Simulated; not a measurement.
P3+, 12 electrons, occupied as [He] 2s2 2p5.5 3s2 3p0.5 (fractional occupations, a model configuration).

Calculated with a radial shooting solver on a logarithmic mesh with Libxc functionals: non-relativistic Kohn-Sham, exchange-only B88, spin-unpolarised, spherical densities, point nucleus.

Energy parts (hartree):
| part | energy |
|---|---|
| total | -336.14110 |
| kinetic | 336.14110 |
| electron-nucleus | -781.03812 |
| Hartree | 129.90374 |
| exchange | -21.14782 |

Orbitals (lengths in bohr, moments of r in powers of bohr):
| orbital | occ. | eigenvalue (hartree) | <1/r> | <r^4> |
|---|---|---|---|---|
| 1s | 2 | -78.45120 | 14.57 | 0.0005444 |
| 2s | 2 | -8.11998 | 2.847 | 0.1795 |
| 2p | 5.5 | -6.37377 | 2.757 | 0.1699 |
| 3s | 2 | -1.72668 | 0.8493 | 14.22 |
| 3p | 0.5 | -1.34469 | 0.7625 | 21.46 |
| 3d | 0 | -0.82559 | 0.5771 | 49.94 |
| 4s | 0 | -0.65500 | 0.3703 | 341.8 |

The highest occupied level is 3p at -36.591 eV. Virial ratio -V/T = 2.00000.

Time and hardware: the run behind this took 0.06 s of wall time on one thread (processor not recorded).
